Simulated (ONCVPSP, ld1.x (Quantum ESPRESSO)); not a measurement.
Hardness and transferability of assorted potentials

Generated with ld1.x 7.5 (TM, RRKJ, ultrasoft, PAW), atompaw 4.2 or ONCVPSP 4.0.1. The cutoff is in Ry: for ld1.x and atompaw files where the sum of valence levels is converged to 10 mRy in a Bessel basis, for ONCV files where the hardest occupied wave has 1 mHa per electron of residual kinetic energy. The error is the largest all-electron minus pseudo excitation energy over each file’s own four to seven test configurations (ionisations up to +4, promotions, holes and added fractions of an electron), all of which were solved. The labels leave out finer settings (local radius, basis sizes, second energies), which also bear on the numbers. Spin-polarised tests are not counted. The rows are a selection from randomly drawn settings: files with unsolved tests, undetermined cutoffs or missed reference levels are left out.

A true bound ghost makes a file unfit for plane-wave use even where its test errors are small: the radial tests pick states by their node count and pass the ghost by.

```csv
element,potential,cutoff (Ry),largest error (meV),bound ghosts
Mg,"ONCV, Wu-Cohen, scalar-relativistic, rc 1.25/1.20 (sp), local smoothed, core correction no, reference 2s2 2p6 3s2, qcut 8.6/11.9, projectors 2/2",106,-1.7,none
Ru,"TM, PBE, fully relativistic, rc 2.05/1.35/1.12 (spd), local s, core correction yes, reference 4p6 4d7.5 5s0.5 5p0",100,-1015,none
W,"ONCV, PBEsol, non-relativistic, rc 2.00/1.55/2.80 (spd), local smoothed, core correction no, reference 5s2 5p6 5d4 6s0.5, qcut 6.1/9.2/5.2, projectors 2/1/1",56,-2.6,none
Fm,"ONCV, LDA (Perdew-Wang 92), fully relativistic, rc 1.70/2.10/1.75/1.05 (spdf), local smoothed, core correction yes, reference 5f12 6s2 6p6 7s1, qcut 6.2/5.7/6.3/12.1, projectors 2/2/2/2",151,-4.1,"s, p3/2, d5/2, p1/2, d3/2"
```

Fill in the row for Th: ONCV, PBEsol, scalar-relativistic, rc 1.75/2.00/3.60/3.60 (spdf), local smoothed, core correction yes, reference 6s2 6p6 6d1, qcut 2.3/5/4.9/3.5, projectors 2/2/1/2.

cutoff 113 Ry, largest error +29 meV, bound ghosts: none.

Fill in the row for Te: ONCV, LDA (Perdew-Zunger), scalar-relativistic, rc 1.40/1.60/1.40 (spd), local d, core correction yes, reference 4s2 4p6 4d10 5s2 5p4, qcut 7.9/7.7/12.4, projectors 2/2/0.

cutoff 99 Ry, largest error -15 meV, bound ghosts: none.

Fill in the row for Ti: TM, LDA (PZ), scalar-relativistic, rc 3.00/1.30/2.40 (spd), local smoothed, core correction yes, reference 3p6 3d2 4s1.5 4p0.

cutoff 45 Ry, largest error +113 meV, bound ghosts: s.

Time and hardware: 7 timed runs behind this took 2.1 to 8.1 s of wall time each (median 4.7 s), on one thread (processor not recorded).
